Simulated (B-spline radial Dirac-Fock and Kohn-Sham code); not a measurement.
Relativistic shifts of the levels of Ra²⁹⁺

System: radium as Ra²⁹⁺ in the configuration [Kr] 4d10 4f13.

Both columns are ΔSCF binding energies of the configuration average from a radial finite-basis atomic code: non-relativistic Hartree-Fock with a point nucleus, and Dirac-Fock with a finite nucleus and the Coulomb interaction alone, averaged over the two j levels with weights 2j+1.

```
shell  Hartree-Fock (eV)  Dirac-Fock (eV)  shift (eV)  shift (%)
   1s            92981.9         105424.8   +12442.87     +13.38
   2s            16774.3          20191.7    +3417.42     +20.37
   2p            16207.2          17388.8    +1181.58      +7.29
   3s             4805.3           5690.9     +885.53     +18.43
   3p             4532.0           4880.0     +348.06      +7.68
   3d             4028.1           4017.0      -11.13      -0.28
   4s             1773.3           2024.8     +251.49     +14.18
   4p             1647.7           1748.6     +100.89      +6.12
   4d             1416.4           1420.6       +4.20      +0.30
   4f             1101.1           1084.2      -16.88      -1.53
```

Relativity binds 1s, 2s, 2p, 3s, 3p, 4s, 4p, 4d more strongly, among those listed most of all 2s in relative terms, and 3d, 4f more weakly, because the contracted s and p shells screen the nucleus better.

Values without a named source are computed, but for edge energies of neutral atoms, which are taken from tables.
